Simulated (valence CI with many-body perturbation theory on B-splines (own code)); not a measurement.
# Sg⁹²⁺: electric-dipole lines

Calculated by configuration interaction combined with many-body perturbation theory (CI+MBPT): four valence electrons over a frozen Dirac-Fock core [Ne], radial functions for each j: 11 s, 11 p, 9 d, 7 f, 5 g, 2 h, 1 i, with the one-electron correlation potential Σ1, the two-electron term Σ2, the three-electron term Σ3, Breit, model QED; selected CI, second order for the rest (own B-spline code, finite nucleus).

The last digits are not significant, and no measured levels were compared; by estimate large intervals hold to a few tenths of a per cent, small ones and those within an open d or f shell to about a per cent.

Lines 1 to 50 of 274 in falling wavelength, among levels below 418.65 Ry, chosen from the strongest by gf and those to the six lowest levels. Wavelengths and rates use the calculated energies. Electric multipoles are in the length gauge, E1 and E2 with the static RPA response of the core. Weak lines are less certain than strong ones. Lines between different terms over intervals too small for the method are left out, as are lines whose strength nearly cancels. The highest levels of a list are the least certain.

Levels are named by their leading jj configuration (3d3/2^4 stands for four electrons in 3d with j = 3/2), which in mixed levels can hold well under half, so a name can repeat and another be missing. Letters in brackets count levels of one name in rising energy.

| λ vac (Å) | Upper | Lower | A (s⁻¹) | S (a.u.) with core polarisation | S without |
| --- | --- | --- | --- | --- | --- |
| 54.53 | (3p1/2^2 3p3/2 3d3/2) J=3 | (3s 3p1/2 3p3/2 3d3/2) J=2 [f] | 9.06e+09 | 5.08e-03 | 5.14e-03 |
| 47.89 | (3s 3p1/2 3d3/2^2) J=3 | (3s 3p1/2 3p3/2 3d3/2) J=2 [e] | 1.47e+10 | 5.58e-03 | 5.65e-03 |
| 47.78 | (3s 3p1/2 3p3/2 3d3/2) J=4 | (3s^2 3p3/2 3d3/2) J=3 | 2.58e+10 | 1.25e-02 | 1.27e-02 |
| 43.96 | (3s 3p1/2 3p3/2 3d5/2) J=4 [b] | (3s^2 3p3/2 3d5/2) J=3 | 1.54e+10 | 5.79e-03 | 5.87e-03 |
| 43.09 | (3s 3p1/2 3d3/2^2) J=2 [b] | (3s 3p1/2 3p3/2 3d3/2) J=2 [f] | 2.43e+10 | 4.80e-03 | 4.85e-03 |
| 43.03 | (3s 3p1/2 3p3/2 3d3/2) J=1 [c] | (3s^2 3p3/2 3d3/2) J=1 | 3.40e+10 | 4.01e-03 | 4.06e-03 |
| 42.77 | (3s 3p1/2 3p3/2 3d3/2) J=3 [a] | (3s 3p1/2 3p3/2^2) J=2 [b] | 1.53e+10 | 4.14e-03 | 4.19e-03 |
| 42.41 | (3s 3p1/2 3p3/2 3d5/2) J=5 | (3s^2 3p3/2 3d5/2) J=4 | 5.14e+10 | 2.13e-02 | 2.15e-02 |
| 42.02 | (3s 3p1/2 3p3/2^2) J=3 | (3s^2 3p3/2^2) J=2 | 4.30e+10 | 1.10e-02 | 1.12e-02 |
| 41.53 | (3s 3p1/2^2 3p3/2) J=2 | (3s^2 3p1/2 3p3/2) J=2 | 3.18e+10 | 5.62e-03 | 5.69e-03 |
| 41.51 | (3s 3p1/2 3p3/2 3d5/2) J=4 [c] | (3s^2 3p3/2 3d5/2) J=3 | 3.90e+10 | 1.24e-02 | 1.25e-02 |
| 40.97 | (3s 3p1/2 3p3/2 3d5/2) J=2 [c] | (3s^2 3p3/2 3d5/2) J=1 | 3.18e+10 | 5.40e-03 | 5.46e-03 |
| 40.90 | (3s 3p1/2 3p3/2 3d5/2) J=3 [b] | (3s^2 3p3/2 3d5/2) J=2 | 5.34e+10 | 1.26e-02 | 1.28e-02 |
| 40.48 | (3s 3p1/2 3p3/2 3d5/2) J=1 [c] | (3s^2 3p3/2 3d5/2) J=1 | 5.42e+10 | 5.32e-03 | 5.39e-03 |
| 40.35 | (3s 3p1/2 3p3/2 3d3/2) J=3 [c] | (3s^2 3p3/2 3d3/2) J=3 | 5.75e+10 | 1.31e-02 | 1.32e-02 |
| 40.27 | (3s 3p1/2^2 3d5/2) J=3 | (3s^2 3p1/2 3d5/2) J=3 | 4.56e+10 | 1.03e-02 | 1.04e-02 |
| 39.92 | (3p1/2^2 3p3/2 3d3/2) J=1 | (3s 3p1/2 3p3/2 3d3/2) J=1 [c] | 6.07e+10 | 5.72e-03 | 5.79e-03 |
| 39.85 | (3s 3p1/2^2 3p3/2) J=2 | (3s^2 3p1/2 3p3/2) J=1 | 4.53e+10 | 7.08e-03 | 7.16e-03 |
| 39.70 | (3s 3p1/2^2 3d5/2) J=3 | (3s^2 3p1/2 3d5/2) J=2 | 7.02e+10 | 1.52e-02 | 1.54e-02 |
| 39.31 | (3s 3p1/2 3p3/2 3d3/2) J=2 [b] | (3s 3p1/2 3p3/2^2) J=1 [a] | 3.91e+10 | 5.85e-03 | 5.92e-03 |
| 39.21 | (3p1/2^2 3p3/2 3d3/2) J=2 | (3s 3p1/2 3p3/2 3d3/2) J=3 [b] | 4.06e+10 | 6.05e-03 | 6.12e-03 |
| 39.10 | (3s 3p1/2 3p3/2 3d5/2) J=2 [b] | (3s^2 3p3/2 3d5/2) J=2 | 4.71e+10 | 6.95e-03 | 7.03e-03 |
| 38.80 | (3s 3p1/2^2 3d3/2) J=1 | (3s^2 3p1/2 3d3/2) J=2 | 8.73e+10 | 7.55e-03 | 7.64e-03 |
| 38.68 | (3p1/2^2 3p3/2 3d3/2) J=3 | (3s 3p1/2 3p3/2 3d3/2) J=2 [d] | 3.09e+10 | 6.17e-03 | 6.24e-03 |
| 38.59 | (3s 3p1/2 3p3/2 3d3/2) J=2 [b] | (3s 3p1/2 3p3/2^2) J=2 [b] | 4.23e+10 | 6.00e-03 | 6.07e-03 |
| 38.59 | (3s 3p1/2 3p3/2 3d5/2) J=2 [c] | (3s^2 3p3/2 3d5/2) J=3 | 4.60e+10 | 6.52e-03 | 6.59e-03 |
| 38.30 | (3s 3p1/2^2 3d3/2) J=1 | (3s 3p1/2^2 3p3/2) J=1 | 3.68e+10 | 3.06e-03 | 3.09e-03 |
| 38.27 | (3s 3p1/2 3p3/2 3d5/2) J=2 [d] | (3s^2 3p3/2 3d5/2) J=1 | 3.88e+10 | 5.37e-03 | 5.43e-03 |
| 38.25 | (3s 3p1/2 3p3/2 3d5/2) J=3 [d] | (3s^2 3p3/2 3d5/2) J=3 | 5.20e+10 | 1.01e-02 | 1.02e-02 |
| 38.23 | (3s 3p1/2 3p3/2^2) J=2 [b] | (3s^2 3p3/2^2) J=2 | 6.55e+10 | 9.04e-03 | 9.14e-03 |
| 37.76 | (3s 3p1/2 3p3/2 3d5/2) J=4 [b] | (3s^2 3p3/2 3d5/2) J=4 | 3.02e+10 | 7.22e-03 | 7.30e-03 |
| 37.55 | (3s 3p1/2 3p3/2^2) J=1 [a] | (3s^2 3p3/2^2) J=2 | 5.56e+10 | 4.36e-03 | 4.40e-03 |
| 37.54 | (3s 3p1/2 3d3/2^2) J=3 | (3s 3p1/2 3p3/2 3d3/2) J=2 [c] | 2.69e+10 | 4.92e-03 | 4.97e-03 |
| 37.46 | (3s 3p1/2^2 3p3/2) J=1 | (3s^2 3p1/2 3p3/2) J=2 | 9.44e+10 | 7.34e-03 | 7.43e-03 |
| 37.44 | (3p1/2^2 3p3/2 3d3/2) J=1 | (3p1/2^2 3p3/2^2) J=0 | 4.84e+10 | 3.76e-03 | 3.80e-03 |
| 37.41 | (3p1/2^2 3p3/2 3d3/2) J=3 | (3s 3p1/2 3p3/2 3d3/2) J=3 [c] | 7.09e+10 | 1.28e-02 | 1.30e-02 |
| 37.34 | (3s 3p1/2^2 3d5/2) J=2 | (3s^2 3p1/2 3d5/2) J=3 | 1.03e+11 | 1.32e-02 | 1.34e-02 |
| 37.30 | (3s 3p1/2^2 3d3/2) J=2 | (3s^2 3p1/2 3d3/2) J=2 | 7.91e+10 | 1.01e-02 | 1.03e-02 |
| 37.22 | (3s 3p1/2 3p3/2 3d3/2) J=1 [d] | (3s^2 3p3/2 3d3/2) J=2 | 4.57e+10 | 3.49e-03 | 3.53e-03 |
| 37.16 | (3p1/2^2 3p3/2 3d3/2) J=2 | (3s 3p1/2 3p3/2 3d3/2) J=2 [c] | 7.73e+10 | 9.79e-03 | 9.90e-03 |
| 36.99 | (3s^2 3p1/2 3d3/2) J=2 | (3s^2 3p1/2 3p3/2) J=2 | 3.10e+10 | 3.87e-03 | 3.90e-03 |
| 36.86 | (3s 3p1/2 3p3/2 3d3/2) J=2 [c] | (3s 3p1/2 3p3/2^2) J=2 [b] | 6.52e+10 | 8.06e-03 | 8.14e-03 |
| 36.84 | (3s 3p1/2^2 3d3/2) J=2 | (3s 3p1/2^2 3p3/2) J=1 | 2.86e+10 | 3.53e-03 | 3.57e-03 |
| 36.45 | (3s 3p1/2 3d3/2^2) J=2 [a] | (3s 3p1/2 3p3/2 3d3/2) J=3 [a] | 4.21e+10 | 5.04e-03 | 5.09e-03 |
| 36.35 | (3p1/2^2 3p3/2^2) J=0 | (3s 3p1/2 3p3/2^2) J=1 [a] | 1.99e+11 | 4.72e-03 | 4.77e-03 |
| 36.25 | (3s 3p1/2 3p3/2 3d5/2) J=3 [c] | (3s^2 3p3/2 3d5/2) J=4 | 7.60e+10 | 1.25e-02 | 1.27e-02 |
| 36.18 | (3s 3p1/2 3p3/2 3d5/2) J=2 [d] | (3s^2 3p3/2 3d5/2) J=3 | 3.37e+10 | 3.94e-03 | 3.99e-03 |
| 36.09 | (3s 3p1/2^2 3p3/2) J=1 | (3s^2 3p1/2 3p3/2) J=1 | 4.12e+10 | 2.87e-03 | 2.90e-03 |
| 35.94 | (3s 3p1/2 3p3/2 3d5/2) J=4 [c] | (3s^2 3p3/2 3d5/2) J=4 | 4.05e+10 | 8.35e-03 | 8.44e-03 |
| 35.74 | (3s 3p1/2 3p3/2 3d3/2) J=4 | (3s 3p1/2 3p3/2^2) J=3 | 1.73e+10 | 3.50e-03 | 3.54e-03 |

Timing: the calculation behind this took 3.4 min on one thread of Arm Neoverse V1. The host was shared with other jobs.
